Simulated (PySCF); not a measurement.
Method: PBE-D3(BJ)/def2-TZVP // PBE0-D3(BJ)/def2-SVP (PySCF). Gas-phase values, no solvent. One relaxed conformer stands for a flexible species; it need not be the lowest. Excitations are Tamm–Dancoff values on a coarser integration grid. The basis has no diffuse functions, so Rydberg states are missing or too high.

Reference species: [Ga(CH3)3(O(CH3)2)] (neutral, multiplicity 1).

```
Property                Value
-------------------  --------
LUMO                 -0.11 eV
HOMO–LUMO gap         5.49 eV
S1 excitation (TDA)   5.55 eV
```

After one change: the LUMO falls by 1.28 eV; the HOMO–LUMO gap falls by 1.54 eV; the S1 excitation (TDA) falls by 1.60 eV.

Problem. Which change was made? The new species is one of these.
A) [Ga(CH3)3(CH3CN)]
B) [Ga(CH3)3(pyridine)]
C) [Ga(CH3)3(N(CH3)3)]
D) [Ga(CH3)3(H2S)]

Solution. A, [Ga(CH3)3(CH3CN)]
